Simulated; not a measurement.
Reactions of F2GeH4Si (`F[SiH](F)[GeH3]`).

Isolated molecules relaxed with PBE0-D4/def2-TZVP; ΔE leaves out vibrations. CBS: MP2 limit from def2 TZ/QZ plus the TZ coupled-cluster correction, frozen cores. This one scheme is used for every species. Double bonds are as drawn, so ΔE can hold a change between cis and trans. DFT in def2-TZVPP. Elements past krypton have def2 core potentials. For Ge, Se, Te outer-core shells are correlated without core-valence functions, which leaves a few kJ/mol of doubt a bond. Scalar relativity is left out up to krypton. Each species was taken in one conformer, which may not be the lowest.

| reaction | HF/CBS(def2) (eV) | B2PLYP (eV) | MP2/CBS(def2) (eV) |
| --- | --- | --- | --- |
| `F[SiH](F)[GeH3]` + `[GeH3][TeH]` → `[GeH3][Te][GeH3]` + `F[SiH2]F` | -0.76 | -0.68 | -0.85 |
| `F[SiH](F)[GeH3]` + H₂Se → `F[SiH](F)[SeH]` + GeH₄ | -0.66 | -0.60 | -0.69 |
| `F[SiH](F)[GeH3]` + `C[Si](C)(C)F` → `C[SiH](F)[GeH3]` + `C[Si](C)(F)F` | -0.18 | -0.17 | -0.17 |
| `F[SiH](F)[GeH3]` + `[SH][GeH3]` → `F[SiH](F)[S][GeH3]` + GeH₄ | -0.74 | -0.70 | -0.82 |
| `F[SiH](F)[GeH3]` + ethylene → `C=C[SiH](F)F` + GeH₄ | -0.17 | -0.09 | -0.11 |
| `F[SiH](F)[GeH3]` + `FB1NC1F` → `F[Si](F)(F)[GeH3]` + `FB1CN1` | -2.31 | -2.23 | -2.38 |
| `F[SiH](F)[GeH3]` + `N[SiH3]` → `[SiH3][NH][GeH3]` + `F[SiH2]F` | -0.22 | -0.06 | -0.12 |
| `F[SiH](F)[GeH3]` + `N/C(Cl)=[CH]/[AlH2]` → `N/C(Cl)=[CH]/[GeH3]` + `F[SiH](F)[AlH2]` | 0.56 | 0.62 | 0.60 |

Task: Give the CCSD(T)/CBS values in the same order. (Estimate.)

Result: the program gave: -0.71, -0.61, -0.17, -0.73, -0.08, -2.29, -0.06, 0.56 eV.

Largest T1 diagnostic: 0.013, for `FB1NC1F`.

Wall-clock times of runs on species here (3 to 14 atoms): PBE0-D4/def2-TZVPP single point (22 runs), 0.5 to 7.5 s each; PBE0-D4/def2-TZVP relaxation (22 runs), 2.5 s to 4.6 min each; CCSD(T)/def2-TZVPP single point (22 runs), 1.4 s to 6 min each; PBE0-D4/def2-TZVP vibrational analysis (19 runs), 4.1 s to 3.5 min each. They ran on 2 to 4 threads of various AMD EPYC, Arm Neoverse and Intel Xeon processors (where recorded). Some hosts were shared, so the times are rough. The program was a development build.
